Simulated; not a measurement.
**Pulling the pair apart**

The pair of F⁻ (SMILES [F-], atom 1) and CO$_{2}$ (SMILES O=C=O, atoms 2–4), both closed shells, in one local arrangement (a lower one may exist), relaxed at PBE0-D4/def2-TZVPD:

```
4
angstrom
F -0.0941 -0.0492 -1.3200
O -0.9160 -0.5757 0.6805
C 0.0100 0.0052 0.1404
O 1.0001 0.6196 0.4993
```

CO$_{2}$ is shifted rigidly along the line between the mean atom positions of the two fragments (negative: closer). Counterpoise interaction energies in kJ/mol. Program: an electronic-structure code. Basis: def2-TZVPPD. Cores are frozen in the correlated methods. B3LYP uses VWN-RPA correlation.

```tsv
shift (Å)	B3LYP-D4	wB97M-V	PBE-D4
-0.15	-258.6	-279.9	-234.8
-0.07	-281.4	-300.7	-261.6
0.00	-290.0	-306.8	-273.9
0.07	-289.6	-303.7	-277.0
0.18	-280.2	-290.5	-271.9
0.37	-250.4	-254.0	-247.9
0.73	-185.6	-180.7	-189.5
1.47	-96.6	-86.4	-107.1
```

(1) What does CCSD(T) give at these shifts? (Judge from chemistry; the value comes from the calculation.)

The T1 diagnostic stays at or below 0.025.

Answers

(1) By the calculation: -242.6, -265.1, -272.7, -271.1, -260.0, -227.2, -160.2, -75.6 kJ/mol. For zero shift, CCSD(T) at an estimated basis limit (MP2 extrapolated from triple and quadruple zeta, plus CCSD(T) − MP2 in triple zeta) gives -288.1 kJ/mol. These are counterpoise interaction energies, counted from the two frozen fragments.

For scale, one of the runs: CCSD(T)/def2-TZVPPD, 157 basis functions, launched by `dft run in.yaml --threads 2 --pin off --events-out ev --progress --plain --max-ram 5222MiB`. Time: 9 s of wall clock on 2 CPU threads of an Arm Neoverse V1; the host was shared. Peak host memory: 0.76 GiB.
